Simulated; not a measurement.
The same path of CH3ClF2OSSi (10 atoms, charge 0, multiplicity 1) was run 3 times with different band settings. The coordinate that changes most is the dihedral F3–Si2–C5–F6.

Theory: RKS PBE/6-31G.

Relaxed end points:

```xyz
10
Properties=species:S:1:pos:R:3
O 0.975 -1.763 0.009
Si -0.184 -0.519 0.189
F -1.718 -0.985 -0.394
S -0.342 0.039 2.335
C 0.497 0.875 -0.961
F 0.405 0.461 -2.313
Cl -0.535 2.439 -0.721
H 0.879 -2.664 0.383
H -1.428 0.897 2.219
H 1.534 1.169 -0.742
```

```xyz
10
Properties=species:S:1:pos:R:3
O -0.021 -1.758 -0.635
Si -0.331 -0.287 0.169
F -1.997 0.101 0.147
S 0.300 -0.239 2.313
C 0.628 1.058 -0.818
F 2.020 0.833 -0.604
Cl 0.248 0.951 -2.649
H -0.163 -2.639 -0.227
H -0.989 -0.159 2.829
H 0.388 2.089 -0.522
```

Common settings: optimiser quadratic models (default); start path IDPP; force threshold 0.05 eV/Å; end points relaxed.

| run | movable images | climbing image | spring | iteration limit |
| --- | --- | --- | --- | --- |
| 1 | 5 | yes | 5.0 eV/Å² | 37 |
| 2 | 8 | no | 5.0 eV/Å² | 27 |
| 3 | 5 | yes | 0.1 eV/Å² | 55 |

Q: What does each run give, and how far can it be trusted?

A: Run 1: converged after 6 iterations, highest image 0.119 eV above the first end. A vibrational analysis at the climbing image gives no mode beyond 40i cm⁻¹: the surface is too flat there to confirm a saddle point.
Run 2: converged after 6 iterations, highest image 0.118 eV above the first end. No image climbed, so the highest image needn't sit at the top of the path.
Run 3: converged after 6 iterations, highest image 0.119 eV above the first end. Another band between the same ends (5 images) ends at a top of the same energy, where a vibrational analysis finds no clearly imaginary modes.
Limits of this set-up: no polarisation functions.

Wall-clock times: PBE/6-31G relaxation (2 runs, 10 atoms), 67 s to 3.1 min each; PBE/6-31G path search (3 runs, 10 atoms), 3 to 4.6 min each; PBE/6-31G vibrational analysis, 3.6 min. They ran on one thread of Arm Neoverse V1. Launch command: `dft run input.yaml --threads 1 --pin off --max-ram 2048MiB --backend cpu --events-out ev --progress --plain --runs-dir out`. Each time covers all that its run computed. The hosts were shared, and the program was a development build.
